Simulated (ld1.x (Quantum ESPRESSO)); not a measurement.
LDA (PZ) ultrasoft dataset for phosphorus (P), non-relativistic all-electron reference.

Input for ld1.x (Quantum ESPRESSO) 7.5:

```
&input
   title='P', zed=15., rel=0, dft='PZ', iswitch=3,
   config='[Ne] 3s2 3p3',
   nld=2, rlderiv=2.20, eminld=-3.0, emaxld=5.0, deld=0.02
 /
 &inputp
   pseudotype=3, tm=.true., lloc=-1, rcloc=1.40,
   nlcc=.false.,
   which_augfun='PSQ', rmatch_augfun=1.20,
   file_pseudopw='P.UPF', file_wfcaegen='ae.wfc', file_wfcncgen='nc.wfc', file_beta='beta', file_chi='chi', file_wfcusgen='us.wfc'
 /
4
3S  1  0   2.00   0.00  1.15  1.45  0.0
3S  1  0   0.00  -0.05  1.15  1.45  0.0
3P  2  1   3.00   0.00  1.45  2.00  0.0
3P  2  1   0.00   2.30  1.45  2.00  0.0
 &test
   configts(1)='3s2 3p3'
 /
```

Command:

```bash
ld1.x < P.in > P.out
```

Resulting log (shortened: banner, matrices, multipoles, cross overlaps and the repeated all-electron block are left out):

```
Program LD1 v.7.5
     --------------------------- All-electron run ----------------------------

     P

     atomic number is 15.00
     dft =PZ   lsd =0 sic =0 latt =0  beta=0.20 tr2=1.0E-14
     Exchange-correlation= PZ
                           (   1   1   0   0   0   0   0)
     mesh =1147 r(mesh) = 101.18493 a.u. xmin = -7.00 dx = 0.01250
     1 Ry =  13.60569312 eV

     n l     nl                  e(Ry)          e(Ha)          e(eV)
     1 0     1S 1( 2.00)      -152.1246       -76.0623     -2069.7605
     2 0     2S 1( 2.00)       -12.6580        -6.3290      -172.2208
     2 1     2P 1( 6.00)        -9.1526        -4.5763      -124.5277
     3 0     3S 1( 2.00)        -1.0250        -0.5125       -13.9454
     3 1     3P 1( 3.00)        -0.4126        -0.2063        -5.6133

     final scf error:  6.5E-15 reached in  24 iterations

     Etot =    -679.879536 Ry,    -339.939768 Ha,   -9250.232328 eV

     Ekin =     678.346646 Ry,     339.173323 Ha,    9229.376293 eV
     Encl =   -1620.789226 Ry,    -810.394613 Ha,  -22051.960828 eV
     Eh   =     306.118694 Ry,     153.059347 Ha,    4164.957004 eV
     Exc  =     -43.555649 Ry,     -21.777825 Ha,    -592.604797 eV

     normalization and overlap integrals

     s(1S/1S) =  1.000000  <r> =   0.1043  <r2> =    0.0146  r(max) =   0.0684
     s(2S/2S) =  1.000000  <r> =   0.5240  <r2> =    0.3275  r(max) =   0.4240
     s(2P/2P) =  1.000000  <r> =   0.4868  <r2> =    0.2978  r(max) =   0.3559
     s(3S/3S) =  1.000000  <r> =   1.8992  <r2> =    4.2091  r(max) =   1.5753
     s(3P/3P) =  1.000000  <r> =   2.3722  <r2> =    6.7867  r(max) =   1.8302

     ------------------------ End of All-electron run ------------------------

     --------------------- Generating US pseudopotential ---------------------

      Generating local potential from pseudized AE potential:
      Matching radius rcloc =   1.4000

      Local pseudo, rcloc= 1.408 Estimated cut-off energy=    12.17 Ry
      Wfc-us  3S rcutus= 1.443  Estimated cut-off energy=    20.71 Ry
      Wfc-us  3S rcutus= 1.443  Estimated cut-off energy=    22.09 Ry
      Wfc-us  3P rcutus= 1.998  Estimated cut-off energy=    19.00 Ry
      Wfc-us  3P rcutus= 1.998  Estimated cut-off energy=    60.93 Ry

     Q pseudized with Bessel functions
     Expected ecutrho=     171.5332 due to l1=  1   l2=  1

     ------------------- End of pseudopotential generation -------------------

     Computing logarithmic derivative in   2.19398
     Computing logarithmic derivative in   2.19398
     Computing the partial wave expansion
     R is outside the sphere for l=    0 j= 0.00
     R is outside the sphere for l=    0 j= 0.00
     R is outside the sphere for l=    1 j= 0.00
     R is outside the sphere for l=    1 j= 0.00

     ---------------------- Testing the pseudopotential ----------------------

     P

     atomic number is 15.00   valence charge is  5.00
     dft =PZ   lsd =0 sic =0 latt =0  beta=0.20 tr2=1.0E-14
     mesh =1147 r(mesh) = 101.18493 xmin = -7.00 dx = 0.01250

     n l     nl             e AE (Ry)        e PS (Ry)    De AE-PS (Ry)
     1 0     3S   1( 2.00)       -1.02496       -1.02496        0.00000
     2 1     3P   1( 3.00)       -0.41257       -0.41257        0.00000

     eps = 1.8E-26  iter =  1

     Etot =    -679.879536 Ry,    -339.939768 Ha,   -9250.232328 eV
     Etotps =   -12.817021 Ry,      -6.408511 Ha,    -174.384458 eV

     Ekin =       4.849187 Ry,       2.424593 Ha,      65.976544 eV
     Encl =     -27.777851 Ry,     -13.888925 Ha,    -377.936915 eV
     Ehrt =      10.413262 Ry,       5.206631 Ha,     141.679642 eV
     Ecxc =      -2.904884 Ry,      -1.452442 Ha,     -39.522963 eV
     Epseu=       2.603266 Ry,       1.301633 Ha,      35.419233 eV

     ---------------------- End of pseudopotential test ----------------------
```

Generation and configuration tests took about 1 s on one core of a shared server CPU.
